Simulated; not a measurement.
The radium ion Ra5+, configuration [Hg] 6p3 (the NIST ground configuration). Calculated with a radial shooting solver on a logarithmic mesh with Libxc functionals: Dirac Kohn-Sham, relativistic LDA (MacDonald-Vosko exchange, VWN5 correlation), spin-unpolarised, spherical densities, finite nucleus; open shells fill j = l - 1/2 first; Fermi nuclear charge, rms radius 5.7211 fm.

Normalised radial functions P(r) = r R(r) (large component), r in bohr:

r           5p3/2    5d5/2    6p3/2
0.002143   0.0098   0.0001   0.0042
0.002882   0.0166   0.0002   0.0071
0.003874   0.0277   0.0005   0.0120
0.005209   0.0457   0.0012   0.0197
0.006948   0.0729   0.0027   0.0314
0.009341   0.1143   0.0060   0.0493
0.01256    0.1722   0.0129   0.0742
0.01688    0.2449   0.0272   0.1055
0.0227     0.3204   0.0550   0.1380
0.03028    0.3678   0.1032   0.1582
0.04071    0.3397   0.1829   0.1458
0.05473    0.1792   0.2917   0.0762
0.07358   -0.1187   0.3998  -0.0524
0.09814   -0.4227   0.4320  -0.1827
0.1319    -0.4924   0.2876  -0.2095
0.1774    -0.1140  -0.0751  -0.0417
0.2385     0.5065  -0.4927   0.2243
0.3181     0.7277  -0.6134   0.2991
0.4277     0.1443  -0.2070   0.0128
0.575     -0.8267   0.5388  -0.3889
0.7731    -1.3022   1.0873  -0.4125
1.031     -1.0222   1.0930   0.0644
1.386     -0.4674   0.7024   0.6608
1.864     -0.1220   0.2920   0.8642
2.506     -0.0162   0.0729   0.6034
3.342     -0.0010   0.0100   0.2423
4.494     0.0000   0.0006   0.0481
6.042     0.0000   0.0000   0.0040

5p3/2: eigenvalue -198.76 eV, 3 radial nodes at r = 0.0661, 0.188, 0.447 bohr, <r> = 0.849 bohr, 90 % of the charge inside 1.21 bohr. 5d5/2: eigenvalue -116.38 eV, 2 radial nodes at r = 0.168, 0.467 bohr, <r> = 1.00 bohr, 90 % of the charge inside 1.47 bohr. 6p3/2: eigenvalue -59.141 eV, 4 radial nodes at r = 0.0660, 0.186, 0.432, 1.00 bohr, <r> = 1.94 bohr, 90 % of the charge inside 2.74 bohr.

Time and hardware: the run behind this took 0.22 s on one thread (processor not recorded).
